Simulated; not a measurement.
Geometry (Å), basis def2-QZVPP:
```xyz
3

Hg    -0.01062    -0.20316    -0.26077
Br    -0.25590     2.37142    -1.35770
Br     0.28017    -1.90705     1.95374
```

Output of a run of the program:

```
WARN dft: RAYON_NUM_THREADS=1 ignored (pool sized by the plan → 1); use --threads N
Functional definition: HF
integrals: 0.24 GiB planned
1866 factors; their error is unknown
mean field: 1.77 GiB planned
mean field evaluation 1: about -144152.6976 eV, gradient 9.8e0 eV
mean field evaluation 2: about -144153.1902 eV, gradient 6.5e0 eV
mean field evaluation 4: about -144153.3654 eV, gradient 7.1e-1 eV
mean field evaluation 8: about -144153.3863 eV, gradient 9.8e-2 eV
mean field evaluation 16: about -144154.9358 eV, gradient 1.3e-5 eV
mean field -144154.93582784 eV, -5297.5961799480 hartree, gradient 1.3e-5 eV, S^2 0.768619; 0 other end points of the search recorded, 0 dependent functions left out
reference -144154.93582784 eV, -5297.5961799480 hartree; 46, 45 occupied and 220, 221 virtual orbitals, 1866 factors
Total energy: -144154.93582784 eV, -5297.5961799480 hartree
```

Write an input that produces this run.

One answer among several that fit: 
```yaml
crystal:
  periodic: [false, false, false]
  atoms:
    - {symbol: Hg, position_ang: [-0.01061755, -0.20315876, -0.26076736]}
    - {symbol: Br, position_ang: [-0.25589637, 2.37141681, -1.35770337]}
    - {symbol: Br, position_ang: [0.28016507, -1.90705393, 1.95374305]}
basis:
  gaussian:
    orbitals: def2-QZVPP.json
hamiltonian:
  xc: hf
total_charge: -1
magnetization: {spin_polarized: true, initial_magnetization: 1}
``` A basis named .json is the Basis Set Exchange file of that set.

Keys are those of the program.
